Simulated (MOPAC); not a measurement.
MOPAC input (PM3):

```
PM3 FORCE THERMO(298,298) PRECISE LET CHARGE=-1 GEO-OK AUX(PRECISION=9) THREADS=1
CH2NO

N    -1.03182131 1    0.23937200 1   -0.01590431 1
C     0.38697690 1    0.45497198 1   -0.05196564 1
O     0.99825637 1   -0.60288386 1    0.00126889 1
H    -1.44753001 1   -0.63065728 1    0.26324623 1
H    -1.57442068 1    1.02914258 1    0.24963168 1
```

Output:

```
 *******************************************************************************
 **                                                                           **
 **                              MOPAC v23.2.5                                **
 **                                                                           **
 *******************************************************************************
 ** MOPAC's Digital Object Identifier: https://doi.org/10.5281/zenodo.6511958 **
 **                                                                           **
 ** Please cite the open-source release paper for use of this MOPAC version:  **
 ** J. E. Moussa and J. J. P. Stewart (2026)                                  **
 ** MOPAC: An open-source semiempirical molecular orbital program             **
 ** J. Open Source Softw., 11(119), 8025, https://doi.org/10.21105/joss.08025 **
 *******************************************************************************

                              PM3 CALCULATION RESULTS

 *******************************************************************************
 *  PM3        - The PM3 Hamiltonian to be used
 *  GEO-OK     - OVERRIDE INTERATOMIC DISTANCE AND OTHER SAFETY CHECKS
 *
 *
 *
 *                 CHARGE ON SYSTEM = -1
 *
 *
 *
 *  LET        - OVERRIDE SOME SAFETY CHECKS
 *  PRECISE    - TIGHTER CRITERIA TO BE USED
 *  FORCE      - FORCE CALCULATION SPECIFIED
 *  AUX        - OUTPUT AUXILIARY INFORMATION
 *  THERMO     - THERMODYNAMIC QUANTITIES TO BE CALCULATED
 *******************************************************************************
PM3 FORCE THERMO(298,298) PRECISE LET CHARGE=-1 GEO-OK AUX(PRECISION=9) THREADS=1
 CH2NO

   ATOM   CHEMICAL          X               Y               Z
  NUMBER   SYMBOL      (ANGSTROMS)     (ANGSTROMS)     (ANGSTROMS)

     1       N         -1.03182131  *   0.23937200  *  -0.01590431  *
     2       C          0.38697690  *   0.45497198  *  -0.05196564  *
     3       O          0.99825637  *  -0.60288386  *   0.00126889  *
     4       H         -1.44753001  *  -0.63065728  *   0.26324623  *
     5       H         -1.57442068  *   1.02914258  *   0.24963168  *

          CARTESIAN COORDINATES

    NO.       ATOM           X           Y           Z

     1         N         -1.0318      0.2394     -0.0159
     2         C          0.3870      0.4550     -0.0520
     3         O          0.9983     -0.6029      0.0013
     4         H         -1.4475     -0.6307      0.2632
     5         H         -1.5744      1.0291      0.2496

  H: (PM3): J. J. P. STEWART, J. COMP. CHEM. 10, 209 (1989).
  C: (PM3): J. J. P. STEWART, J. COMP. CHEM. 10, 209 (1989).
  N: (PM3): J. J. P. STEWART, J. COMP. CHEM. 10, 209 (1989).
  O: (PM3): J. J. P. STEWART, J. COMP. CHEM. 10, 209 (1989).

           Empirical Formula: C H2 N O  =     5 atoms

[...]
 TRANSITION DIPOLE   0.7461         N 1 -- H 5         +24.6% ( 78.6%)     41.8%
 TRAVEL (Ang.)       0.2054         N 1 -- H 4         +23.9% ( 77.4%)      0.0%
 REDUCED MASS        1.6754         N 1 -- O 3         +19.5% ( 69.9%)     97.6%
 EFFECTIVE MASS      8.7077
 FORCE CONSTANT      0.8992

 VIBRATION          5    5A          ATOM PAIR     ENERGY CONTRIBUTION    RADIAL
 FREQUENCY          1102.07         N 1 -- C 2         +36.1% ( 81.1%)     82.7%
 TRANSITION DIPOLE   1.6767         N 1 -- H 4         +20.9% ( 61.6%)     41.8%
 TRAVEL (Ang.)       0.1479         N 1 -- H 5         +17.3% ( 56.1%)      1.0%
 REDUCED MASS        2.7964         C 2 -- O 3         +14.4% ( 51.2%)      5.4%
 EFFECTIVE MASS      8.9340         N 1 -- O 3         +11.3% ( 45.4%)      0.7%
 FORCE CONSTANT      2.0011

 VIBRATION          6    6A          ATOM PAIR     ENERGY CONTRIBUTION    RADIAL
 FREQUENCY          1664.85         N 1 -- H 4         +44.7% ( 63.2%)      4.2%
 TRANSITION DIPOLE   0.3406         N 1 -- H 5         +39.5% ( 59.5%)      4.5%
 TRAVEL (Ang.)       0.2523         N 1 -- C 2          +7.9% ( 26.5%)     92.4%
 REDUCED MASS        0.6364         N 1 -- O 3          +7.0% ( 25.0%)     82.3%
 EFFECTIVE MASS      2.4317
 FORCE CONSTANT      1.0393

 VIBRATION          7    7A          ATOM PAIR     ENERGY CONTRIBUTION    RADIAL
 FREQUENCY          1881.78         C 2 -- O 3         +65.0% ( 98.8%)     99.7%
 TRANSITION DIPOLE   5.1991         N 1 -- C 2         +22.3% ( 57.9%)      5.6%
 TRAVEL (Ang.)       0.0734         N 1 -- O 3         +12.2% ( 42.8%)     67.2%
 REDUCED MASS        6.6544         N 1 -- H 4          +0.4% (  8.0%)     10.7%
 EFFECTIVE MASS     13.4200
 FORCE CONSTANT     13.8833

 VIBRATION          8    8A          ATOM PAIR     ENERGY CONTRIBUTION    RADIAL
 FREQUENCY          3353.38         N 1 -- H 4         +79.3% ( 91.9%)     99.0%
 TRANSITION DIPOLE   0.7498         N 1 -- H 5         +19.1% ( 45.2%)     91.8%
 TRAVEL (Ang.)       0.1692         N 1 -- O 3          +0.8% (  9.2%)      9.3%
 REDUCED MASS        0.7025         N 1 -- C 2          +0.8% (  9.2%)      5.8%
 EFFECTIVE MASS      1.5142
 FORCE CONSTANT      4.6543

 VIBRATION          9    9A          ATOM PAIR     ENERGY CONTRIBUTION    RADIAL
 FREQUENCY          3516.72         N 1 -- H 5         +82.8% ( 89.4%)     99.9%
 TRANSITION DIPOLE   0.4252         N 1 -- H 4         +16.4% ( 39.7%)     88.5%
 TRAVEL (Ang.)       0.1690         N 1 -- C 2          +0.4% (  6.3%)     53.6%
 REDUCED MASS        0.6713         N 1 -- O 3          +0.4% (  6.2%)     82.0%
 EFFECTIVE MASS      1.2626
 FORCE CONSTANT      4.8918

      SYMMETRY NUMBER FOR POINT-GROUP C1  =  1

          SYSTEM IS A GROUND STATE

 CH2NO

          MOLECULE IS NOT LINEAR

          THERE ARE  9 GENUINE VIBRATIONS IN THIS SYSTEM
          THIS THERMODYNAMICS CALCULATION IS LIMITED TO
          MOLECULES WHICH HAVE NO INTERNAL ROTATIONS

                    CALCULATED THERMODYNAMIC PROPERTIES
                                          *
   TEMP. (K)   PARTITION FUNCTION   H.O.F.    ENTHALPY  HEAT CAPACITY ENTROPY
                                   KCAL/MOL   CAL/MOLE    CAL/K/MOL  CAL/K/MOL

 298.00  VIB.     0.1321D+01                   433.2786     4.2586     2.0065
         ROT.     0.8545D+04                   888.2803     2.9808    20.9712
         INT.     0.1128D+05                  1321.5589     7.2394    22.9777
         TRA.     0.2825D+27                  1480.4672     4.9680    37.2708
         TOT.                      -33.589    2802.0260    12.2074    60.2485

   *: NOTE: HEATS OF FORMATION ARE RELATIVE TO THE
            ELEMENTS IN THEIR STANDARD STATE AT 298K
              (=  Standard Enthalpy of Formation).

            Hvib:  Zero-point energy is not included.
                   frequencies of less than zero cm-1 are not included.
            Hrot = (3/2)RT
            Htra = (3/2)RT + pV = (5/2)RT

            Heat capacity is Cp, not Cv

          For more information, see: HTTP://OpenMOPAC.net/Manual/thermochemistry.html

           FORCE CONSTANT IN CARTESIAN COORDINATES (Millidynes/A)

    ATOM   CHEMICAL       X               Y               Z
   NUMBER   SYMBOL  FORCE CONSTANT  FORCE CONSTANT  FORCE CONSTANT

      1       N        8.590667       10.035938        1.473770
      2       C        5.738094       13.736813        0.517823
      3       O        2.946958       12.575780        0.232012
      4       H        2.415014        4.664037        0.533500
      5       H        1.751387        5.359452        0.737823

 **********************
 *                    *
 * JOB ENDED NORMALLY *
 *                    *
 **********************

 == MOPAC DONE ==
```

The dipole moment of an ion depends on the origin.
